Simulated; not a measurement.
Results of a calculation; reference values are marked as such.
Rn16+, 70 electrons, occupied as [Xe] 4f14 5d2.

Level of theory: Dirac Kohn-Sham, PBE, spin-unpolarised, spherical densities, finite nucleus; open shells fill j = l - 1/2 first; Fermi nuclear charge, rms radius 5.6915 fm (a radial shooting solver on a logarithmic mesh with Libxc functionals).

Energy parts (Ry):
part                        energy
total                  -47056.7705
kinetic                 55773.7331
electron-nucleus      -118227.2286
Hartree                 16220.9394
exchange-correlation     -824.2145

Orbitals (lengths in bohr, moments of r in powers of bohr; r(90%) holds 90 % of the orbital's charge):
orbital  occ.  eigenvalue (Ry)      <r^2>      <r>  r(90%)
1s1/2       2        -7253.146  0.0003154  0.01505  0.0277
2s1/2       2        -1339.322   0.004697  0.06253  0.0985
2p1/2       2        -1290.256   0.003277  0.05102  0.0857
2p3/2       4        -1088.079   0.004451  0.06045  0.0982
3s1/2       2        -346.2275    0.03037   0.1625   0.240
3p1/2       2        -323.8169    0.02745   0.1532   0.231
3p3/2       4        -278.0484    0.03368   0.1702   0.255
3d3/2       4        -241.4415    0.02550   0.1474   0.229
3d5/2       6        -231.8505    0.02717   0.1525   0.236
4s1/2       2        -100.1820     0.1430   0.3558   0.510
4p1/2       2        -90.26099     0.1438   0.3554   0.515
4p3/2       4        -78.69750     0.1729   0.3902   0.564
4d3/2       4        -62.57457     0.1756   0.3903   0.579
4d5/2       6        -60.40889     0.1851   0.4010   0.594
4f5/2       6        -39.33731     0.1868   0.3983   0.622
4f7/2       8        -38.80619     0.1917   0.4037   0.630
5s1/2       2        -36.73005     0.6092   0.7394    1.04
5p1/2       2        -32.93928     0.6596   0.7682    1.09
5p3/2       4        -30.12664     0.7712   0.8312    1.17
5d3/2       2        -24.29212     0.9237   0.9070    1.29
5d5/2       0        -23.81524     0.9613   0.9254    1.32

The highest occupied level is 5d3/2 at -330.51 eV. The density falls to 0.001 e/bohr^3 at r = 1.94 bohr. Summed over all electrons, <r^2> = 13.75 bohr^2, which gives a Langevin (diamagnetic) susceptibility term of -10.9 x 10^-6 cm^3/mol. The electron density at the nucleus is 3.76e+06 e/bohr^3. For comparison, the ionisation energy in NIST's Atomic Spectra Database is 342 eV (theoretical). In exact Kohn-Sham theory the highest level is minus the ionisation energy, but local and semilocal functionals leave it too shallow, through self-interaction and a potential that decays too fast; potentials with the right tail come closer.

Beside tabulated values, note that spin-unpolarised runs miss the spin-polarisation part of the exchange energy of open shells.

The calculation behind this took 0.15 s (wall time) on one thread (processor not recorded).
